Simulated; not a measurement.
U3+, configuration [Rn] 5f2.5 6d0.5 (fractional occupations, a model configuration). All-electron calculation, scalar-relativistic Kohn-Sham, r2SCAN, spin-polarised, spherical densities, finite nucleus; open shells are filled with parallel spins first (spin-orbit coupling, left out, can overturn this in heavy ions); meta-GGA in the generalised Kohn-Sham scheme; Fermi nuclear charge, rms radius 5.8571 fm. Program: a radial shooting solver on a logarithmic mesh with Libxc functionals.

Radial electron density D(r) = 4 pi r^2 rho(r):

```
   r/bohr * D(r) (the largest magnitude, 181, reaches the edge; | marks zero)
 0.001898 |              *
 0.002592 |                   *
 0.003542 |                          *
 0.004838 |                                 *
  0.00661 |                                      *
  0.00903 |                                       *
  0.01234 |                                     *
  0.01685 |                                   *
  0.02302 |                                      *
  0.03145 |                                                *
  0.04297 |                                                      *
  0.05871 |                                               *
   0.0802 |                                           *
   0.1096 |                                                   *
   0.1497 |                                             *
   0.2045 |                               *
   0.2794 |                                     *
   0.3817 |                            *
   0.5214 |             *
   0.7123 |          *
   0.9732 |      *
    1.329 |   *
    1.816 | *
    2.481 |*
     3.39 *
    4.631 *
    6.327 *
```

D(r) has 4 maxima, at r = 0.00861, 0.0423, 0.119, 0.293 bohr, and minima at 0.0173, 0.0746, 0.209 bohr, inside which lie 1.84, 10.82, 30.17 electrons.

Run time: the run behind this needed 0.33 s (wall time) on one thread (processor not recorded).
